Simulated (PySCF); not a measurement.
Isomers of C3H7BO2. The calculation used PBE0-D3(BJ)/def2-SVP geometry optimisation, gas phase in PySCF 2.14.0. Energies are electronic, without zero-point or thermal terms, for one conformer each. No frequencies were run at this level. Point groups hold within 0.08 Å.

Question: Rank from lowest to highest electronic energy at this level (kcal/mol).
A. `C[C@@H]1COBO1`
B. `[BH:1]1[O:2][CH2:3][CH2:4][CH2:5][O:6]1` with O6–B1–O2–C3 0°, B1–O2–C3–C4 -27°, O2–C3–C4–C5 52°, C3–C4–C5–O6 -52°
C. `CB1OCCO1`
D. `[OH:1][B:2]([OH:3])[CH:4]1[CH2:5][CH2:6]1` with H–O1–B2–O3 0°, O1–B2–O3–H 180°, O1–B2–C4–C5 34° (cyclopropylboronic acid)

Answer: C (0.0), D (3.4), A (7.9), B (8.0).

Neighbours under 2.5 kcal/mol apart (C[C@@H]1COBO1 and B1OCCCO1) can change places with a better method, another conformer or zero-point energy.

```tsv
SMILES	E (Eh)	E rel (kcal/mol)	dipole (D)	point group	A, B, C (MHz)
CB1OCCO1	-293.38426	0.0	1.72	near Cs	7443, 3225, 2350
OB(O)C1CC1	-293.37885	3.4	1.37	Cs	6856, 2500, 2136
C[C@@H]1COBO1	-293.37162	7.9	2.51	C1	7060, 3513, 2611
B1OCCCO1	-293.37156	8.0	3.14	Cs	5254, 4872, 2756
```

Time and hardware: 4 timed runs behind this (PBE0-D3(BJ)/def2-SVP geometry optimisation; inputs of 13 atoms) took 19 to 52 s of wall time each, on one thread of various Arm Neoverse and Intel Xeon processors (where recorded). Some hosts were shared with other jobs.
